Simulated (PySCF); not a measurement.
The PySCF input:
```python
from pyscf import gto, scf, mcscf
import numpy

mol = gto.Mole()
mol.atom = '''
    Se   -0.277611    0.187831    0.092762
    F    -0.982345   -1.550782    0.174862
    F     1.220666    2.035718   -1.026064
    F     1.238511   -0.666552    0.181104
'''
mol.basis = 'sto-3g'
mol.charge = 0
mol.spin = 1
mol.verbose = 4
mol.build()

mf = scf.ROHF(mol)
mf.kernel()
mc = mcscf.CASSCF(mf, 5, 5)
mc.fix_spin_(ss=0.75)
mc = mc.state_average_([0.5, 0.5])
mc.kernel()
```

Task: What is the computed total energy of the lowest state (SA2-CASSCF(5,5)/STO-3G in PySCF)?

Result: -2667.5654 Eh

Task: Estimate the nuclear repulsion energy that SA2-CASSCF(5,5)/STO-3G returns for this input.

Result: 282.9608 Eh

The total energy belongs to the solution on which the state-averaged CASSCF converged, which isn't shown to be the lowest. The nuclear repulsion depends only on the nuclei and their positions, not on the method or the electronic state.
